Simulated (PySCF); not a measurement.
PySCF input file for C3H7N, SMILES N(=C/C)/C, PBE/def2-TZVP. Geometry optimised at r2SCAN-D4/def2-SVP. The structure was generated by enumeration; whether it is a known compound was not checked.

```python
import numpy as np
from pyscf import gto, scf, dft, lo
from pyscf.data import radii
from pyscf.prop.polarizability import rks as pol

mol = gto.M(
    atom='''
    C    -0.51621110   -1.51885188   -0.00000000
    C     0.66438234   -0.58693820    0.00000000
    N     0.71696064    0.68446243   -0.00000000
    C    -0.46840932    1.50196167    0.00000000
    H    -1.49071480   -1.01368890    0.00000000
    H    -0.46545011   -2.18021598   -0.88158407
    H    -0.46545011   -2.18021597    0.88158407
    H     1.64343502   -1.10310803   -0.00000001
    H    -1.44175744    0.97437935   -0.00000000
    H    -0.43867928    2.16729149    0.87967006
    H    -0.43867928    2.16729149   -0.87967007
    ''',
    basis='def2-TZVP',
    charge=0,
    spin=0,
    symmetry=True,
    max_memory=1600,
    verbose=4,
)
mf = dft.RKS(mol, xc='pbe').density_fit(auxbasis='def2-universal-jkfit')
mf.grids.level = 3
mf.conv_tol = 1e-10
mf.max_cycle = 100
mf.kernel()
mf.analyze()

# [left out here: the lines that compute and print the populations, bond orders and multipoles]
```

Program output:

```
PySCF version 2.14.0

[INPUT] verbose = 4
[INPUT] num. atoms = 11
[INPUT] num. electrons = 32
[INPUT] charge = 0
[INPUT] spin (= nelec alpha-beta = 2S) = 0
[INPUT] symmetry True subgroup None
[INPUT] Mole.unit = angstrom
[INPUT] Symbol           X                Y                Z      unit          X                Y                Z       unit  Magmom
[INPUT]  1 C     -0.516211100000  -1.518851880000   0.000000000000 AA   -0.975497601460  -2.870214076981   0.000000000000 Bohr   0.0
[INPUT]  2 C      0.664382340000  -0.586938200000   0.000000000000 AA    1.255500664598  -1.109152450045   0.000000000000 Bohr   0.0
[INPUT]  3 N      0.716960640000   0.684462430000   0.000000000000 AA    1.354859251693   1.293446535254   0.000000000000 Bohr   0.0
[INPUT]  4 C     -0.468409320000   1.501961670000   0.000000000000 AA   -0.885165328994   2.838296205894   0.000000000000 Bohr   0.0
[INPUT]  5 H     -1.490714800000  -1.013688900000   0.000000000000 AA   -2.817042701836  -1.915594396512   0.000000000000 Bohr   0.0
[INPUT]  6 H     -0.465450110000  -2.180215980000  -0.881584070000 AA   -0.879573232549  -4.120011094600  -1.665952448079 Bohr   0.0
[INPUT]  7 H     -0.465450110000  -2.180215970000   0.881584070000 AA   -0.879573232549  -4.120011075703   1.665952448079 Bohr   0.0
[INPUT]  8 H      1.643435020000  -1.103108030000  -0.000000010000 AA    3.105642091319  -2.084572062508  -0.000000018897 Bohr   0.0
[INPUT]  9 H     -1.441757440000   0.974379350000   0.000000000000 AA   -2.724526699654   1.841310112932   0.000000000000 Bohr   0.0
[INPUT] 10 H     -0.438679280000   2.167291490000   0.879670060000 AA   -0.828983695721   4.095587348201   1.662335493380 Bohr   0.0
[INPUT] 11 H     -0.438679280000   2.167291490000  -0.879670070000 AA   -0.828983695721   4.095587348201  -1.662335512277 Bohr   0.0

nuclear repulsion = 119.480117059744
point group symmetry = Cs
symmetry origin: [ 1.38777878e-17  1.11022302e-16 -1.18107883e-09]
symmetry axis x: [ 1.00000000e+00 -7.14226841e-10 -8.67988449e-10]
symmetry axis y: [-7.14226841e-10 -1.00000000e+00  3.53079303e-11]
symmetry axis z: [8.67988449e-10 3.53078965e-11 1.00000000e+00]
num. orbitals of irrep A' = 111
num. orbitals of irrep A" = 55
number of shells = 72
number of NR pGTOs = 240
number of NR cGTOs = 166
basis = def2-TZVP
ecp = {}


******** <class 'pyscf.df.df_jk.DFSymAdaptedRKS'> ********
method = DFSymAdaptedRKS
initial guess = minao
damping factor = 0
level_shift factor = 0
DIIS = <class 'pyscf.scf.diis.CDIIS'>
diis_start_cycle = 1
diis_space = 8
diis_damp = 0
SCF conv_tol = 1e-10
SCF conv_tol_grad = None
SCF max_cycles = 100
direct_scf = False
XC library pyscf.dft.libxc version 7.1.2
    S. Lehtola, C. Steigemann, M. J. T. Oliveira, and M. A. L. Marques,  SoftwareX 7, 1–5 (2018)
XC functionals = pbe
    J. P. Perdew, K. Burke, and M. Ernzerhof,  Phys. Rev. Lett. 77, 3865 (1996)
    J. P. Perdew, K. Burke, and M. Ernzerhof,  Phys. Rev. Lett. 78, 1396 (1997)
    J. P. Perdew, K. Burke, and M. Ernzerhof,  Phys. Rev. Lett. 77, 3865 (1996)
    J. P. Perdew, K. Burke, and M. Ernzerhof,  Phys. Rev. Lett. 78, 1396 (1997)
radial grids:
    Treutler-Ahlrichs [JCP 102, 346 (1995); DOI:10.1063/1.469408] (M4) radial grids

becke partition: Becke, JCP 88, 2547 (1988); DOI:10.1063/1.454033
pruning grids: <function nwchem_prune>
grids dens level: 3
symmetrized grids: True
atomic radii adjust function: <function treutler_atomic_radii_adjust>
small_rho_cutoff = 0
Freeze 0 electrons in irreps []
    32 free electrons in irreps A' A"
Set gradient conv threshold to 1e-05
Initial guess from minao.
tot grids = 124912
init E= -173.181103791818
HOMO (A') = -0.292612239341999  LUMO (A") = -0.0946763862444177  gap/eV = 5.38611
cycle= 1 E= -173.026950603214  delta_E= 0.154  |g|= 0.479  |ddm|= 2.28
HOMO (A') = -0.100050907964757  LUMO (A") = 0.0331256800875565  gap/eV = 3.62392
cycle= 2 E= -172.911794499362  delta_E= 0.115  |g|= 0.827  |ddm|= 1.99
HOMO (A') = -0.206310772812181  LUMO (A") = -0.0339012609964423  gap/eV = 4.69150
cycle= 3 E= -173.074068636518  delta_E= -0.162  |g|= 0.256  |ddm|= 1.54
HOMO (A') = -0.199071905465146  LUMO (A") = -0.0378923306684196  gap/eV = 4.38592
cycle= 4 E= -173.088150283342  delta_E= -0.0141  |g|= 0.0599  |ddm|= 0.181
HOMO (A') = -0.200366024303854  LUMO (A") = -0.0354560389581094  gap/eV = 4.48743
cycle= 5 E= -173.088967082258  delta_E= -0.000817  |g|= 0.0106  |ddm|= 0.0461
HOMO (A') = -0.200708416950128  LUMO (A") = -0.0362880010177889  gap/eV = 4.47411
cycle= 6 E= -173.088992631377  delta_E= -2.55e-05  |g|= 0.0027  |ddm|= 0.00874
HOMO (A') = -0.20045609507315  LUMO (A") = -0.03600721249895  gap/eV = 4.47488
cycle= 7 E= -173.088994256316  delta_E= -1.62e-06  |g|= 0.000692  |ddm|= 0.00277
HOMO (A') = -0.200498581823538  LUMO (A") = -0.0360832063763999  gap/eV = 4.47397
cycle= 8 E= -173.088994371751  delta_E= -1.15e-07  |g|= 0.000192  |ddm|= 0.000847
HOMO (A') = -0.200493478741826  LUMO (A") = -0.0360726509565412  gap/eV = 4.47412
[...]
MO #163 (A' #108), energy= 21.9851185166938 occ= 0
MO #164 (A' #109), energy= 22.0879592115503 occ= 0
MO #165 (A' #110), energy= 22.4116861703636 occ= 0
MO #166 (A' #111), energy= 32.0178045365595 occ= 0
 ** Mulliken pop on meta-lowdin orthogonal AOs  **
 ** Mulliken pop  **
pop of  0 C 1s            1.99985
pop of  0 C 2s            1.03617
pop of  0 C 3s            0.00246
pop of  0 C 4s            0.00099
pop of  0 C 5s            0.00003
pop of  0 C 2px           1.09111
pop of  0 C 2py           1.10670
pop of  0 C 2pz           1.12766
pop of  0 C 3px           0.00304
pop of  0 C 3py           0.00235
pop of  0 C 3pz           0.00164
pop of  0 C 4px           0.00036
pop of  0 C 4py           0.00060
pop of  0 C 4pz           0.00005
pop of  0 C 3dxy          0.00117
pop of  0 C 3dyz          0.00108
pop of  0 C 3dz^2         0.00085
pop of  0 C 3dxz          0.00026
pop of  0 C 3dx2-y2       0.00036
pop of  0 C 4dxy          0.00014
pop of  0 C 4dyz          0.00016
pop of  0 C 4dz^2         0.00016
pop of  0 C 4dxz          0.00001
pop of  0 C 4dx2-y2       0.00036
pop of  0 C 4f-3          0.00075
pop of  0 C 4f-2          0.00002
pop of  0 C 4f-1          0.00119
pop of  0 C 4f+0          0.00002
pop of  0 C 4f+1          0.00005
pop of  0 C 4f+2          0.00005
pop of  0 C 4f+3          0.00008
pop of  1 C 1s            1.99986
pop of  1 C 2s            0.98968
pop of  1 C 3s            0.00519
pop of  1 C 4s            0.00074
pop of  1 C 5s            0.00013
pop of  1 C 2px           1.06043
pop of  1 C 2py           0.96501
pop of  1 C 2pz           0.92305
pop of  1 C 3px           0.00521
pop of  1 C 3py           0.01012
pop of  1 C 3pz           0.00262
pop of  1 C 4px           0.00037
pop of  1 C 4py           0.00155
pop of  1 C 4pz           0.00029
pop of  1 C 3dxy          0.00291
pop of  1 C 3dyz          0.00178
pop of  1 C 3dz^2         0.00147
pop of  1 C 3dxz          0.00008
pop of  1 C 3dx2-y2       0.00166
pop of  1 C 4dxy          0.00038
pop of  1 C 4dyz          0.00006
pop of  1 C 4dz^2         0.00009
pop of  1 C 4dxz          0.00006
pop of  1 C 4dx2-y2       0.00041
pop of  1 C 4f-3          0.00100
pop of  1 C 4f-2          0.00001
pop of  1 C 4f-1          0.00060
pop of  1 C 4f+0          0.00029
pop of  1 C 4f+1          0.00041
pop of  1 C 4f+2          0.00004
pop of  1 C 4f+3          0.00019
pop of  2 N 1s            1.99989
pop of  2 N 2s            1.39021
pop of  2 N 3s            0.01030
pop of  2 N 4s            0.00034
pop of  2 N 5s            0.00004
pop of  2 N 2px           1.45317
pop of  2 N 2py           1.22889
pop of  2 N 2pz           1.12187
pop of  2 N 3px           0.00969
pop of  2 N 3py           0.00595
pop of  2 N 3pz           0.00236
pop of  2 N 4px           0.00057
pop of  2 N 4py           0.00035
pop of  2 N 4pz           0.00019
pop of  2 N 3dxy          0.00166
pop of  2 N 3dyz          0.00144
pop of  2 N 3dz^2         0.00279
pop of  2 N 3dxz          0.00094
pop of  2 N 3dx2-y2       0.00316
pop of  2 N 4dxy          0.00015
pop of  2 N 4dyz          0.00003
pop of  2 N 4dz^2         0.00021
pop of  2 N 4dxz          0.00006
pop of  2 N 4dx2-y2       0.00011
pop of  2 N 4f-3          0.00083
pop of  2 N 4f-2          0.00003
pop of  2 N 4f-1          0.00027
pop of  2 N 4f+0          0.00009
pop of  2 N 4f+1          0.00011
pop of  2 N 4f+2          0.00004
pop of  2 N 4f+3          0.00019
pop of  3 C 1s            1.99985
pop of  3 C 2s            1.02860
pop of  3 C 3s            0.00339
pop of  3 C 4s            0.00164
pop of  3 C 5s            0.00013
pop of  3 C 2px           0.98919
pop of  3 C 2py           1.06718
pop of  3 C 2pz           1.14095
pop of  3 C 3px           0.00586
pop of  3 C 3py           0.00313
pop of  3 C 3pz           0.00189
pop of  3 C 4px           0.00034
pop of  3 C 4py           0.00063
pop of  3 C 4pz           0.00011
pop of  3 C 3dxy          0.00158
pop of  3 C 3dyz          0.00154
pop of  3 C 3dz^2         0.00093
pop of  3 C 3dxz          0.00078
pop of  3 C 3dx2-y2       0.00228
pop of  3 C 4dxy          0.00006
pop of  3 C 4dyz          0.00012
pop of  3 C 4dz^2         0.00016
pop of  3 C 4dxz          0.00001
pop of  3 C 4dx2-y2       0.00033
pop of  3 C 4f-3          0.00077
pop of  3 C 4f-2          0.00001
pop of  3 C 4f-1          0.00121
pop of  3 C 4f+0          0.00001
pop of  3 C 4f+1          0.00006
pop of  3 C 4f+2          0.00008
pop of  3 C 4f+3          0.00009
pop of  4 H 1s            0.87118
pop of  4 H 2s            0.00347
pop of  4 H 3s            0.00226
pop of  4 H 2px           0.00053
pop of  4 H 2py           0.00018
pop of  4 H 2pz           0.00005
pop of  5 H 1s            0.85849
pop of  5 H 2s            0.00403
pop of  5 H 3s            0.00245
pop of  5 H 2px           0.00009
pop of  5 H 2py           0.00027
pop of  5 H 2pz           0.00037
pop of  6 H 1s            0.85849
pop of  6 H 2s            0.00403
pop of  6 H 3s            0.00245
pop of  6 H 2px           0.00009
pop of  6 H 2py           0.00027
pop of  6 H 2pz           0.00037
pop of  7 H 1s            0.88360
pop of  7 H 2s            0.00486
pop of  7 H 3s            0.00283
pop of  7 H 2px           0.00084
pop of  7 H 2py           0.00024
pop of  7 H 2pz           0.00012
pop of  8 H 1s            0.90828
pop of  8 H 2s            0.00424
pop of  8 H 3s            0.00232
pop of  8 H 2px           0.00057
pop of  8 H 2py           0.00038
pop of  8 H 2pz           0.00008
pop of  9 H 1s            0.86139
pop of  9 H 2s            0.00445
pop of  9 H 3s            0.00255
pop of  9 H 2px           0.00010
pop of  9 H 2py           0.00028
pop of  9 H 2pz           0.00043
pop of  10 H 1s           0.86139
pop of  10 H 2s           0.00445
pop of  10 H 3s           0.00255
pop of  10 H 2px          0.00010
pop of  10 H 2py          0.00028
pop of  10 H 2pz          0.00043
 [note: PySCF takes these on meta-Lowdin orbitals]
 ** Mulliken atomic charges  **
charge of    0C =     -0.37973
charge of    1C =      0.02432
charge of    2N =     -0.23591
charge of    3C =     -0.25289
charge of    4H =      0.12235
charge of    5H =      0.13430
charge of    6H =      0.13430
charge of    7H =      0.10753
charge of    8H =      0.08414
charge of    9H =      0.13080
charge of   10H =      0.13080
Dipole moment(X, Y, Z, Debye): -1.47073, -1.14912, -0.00000
Mulliken charges [-0.3269 -0.0847 -0.152  -0.2436  0.1117  0.1284  0.1284  0.1038  0.0733
  0.1309  0.1309] spin [0. 0. 0. 0. 0. 0. 0. 0. 0. 0. 0.]
lowdin charges [-0.3154 -0.2863  0.0784 -0.3528  0.1226  0.1372  0.1372  0.1335  0.0977
  0.124   0.124 ] spin [0. 0. 0. 0. 0. 0. 0. 0. 0. 0. 0.]
meta_lowdin charges [-0.3797  0.0243 -0.2359 -0.2529  0.1223  0.1343  0.1343  0.1075  0.0841
  0.1308  0.1308] spin [0. 0. 0. 0. 0. 0. 0. 0. 0. 0. 0.]
IAO charges [-0.4708  0.0173 -0.2645 -0.3221  0.1493  0.1634  0.1634  0.136   0.1073
  0.1603  0.1603] spin [0. 0. 0. 0. 0. 0. 0. 0. 0. 0. 0.]
bond order C1-C2: Mayer 0.991, Wiberg (Lowdin) 1.329
bond order C1-N3: Mayer 0.010, Wiberg (Lowdin) 0.187
bond order C2-N3: Mayer 2.042, Wiberg (Lowdin) 2.310
bond order C2-C4: Mayer 0.047, Wiberg (Lowdin) 0.285
bond order N3-C4: Mayer 0.971, Wiberg (Lowdin) 1.423
bond order C1-H5: Mayer 0.963, Wiberg (Lowdin) 0.896
bond order C1-H6: Mayer 0.944, Wiberg (Lowdin) 0.883
bond order C1-H7: Mayer 0.944, Wiberg (Lowdin) 0.883
bond order C2-H8: Mayer 0.948, Wiberg (Lowdin) 0.844
bond order C4-H9: Mayer 0.943, Wiberg (Lowdin) 0.912
bond order C4-H10: Mayer 0.956, Wiberg (Lowdin) 0.909
bond order C4-H11: Mayer 0.956, Wiberg (Lowdin) 0.909
dipole / D [-1.4707 -1.1491 -0.    ] traceless quadrupole (Buckingham) / D A [[-2.6618 -3.4174  0.    ]
 [-3.4174  2.8412 -0.    ]
 [ 0.     -0.     -0.1794]]
ESP charges [-0.526   0.5486 -0.6368  0.1675  0.173   0.1261  0.1261 -0.0355 -0.0394
  0.0481  0.0481]
Isotropic polarizability 47.9199259179
Polarizability anisotropy 24.2186413358
 [note: both in bohr^3; this anisotropy is formed from the diagonal elements only and leaves out the xy element, -2.09, so the full anisotropy is slightly larger]
```

Self-consistency was reached.
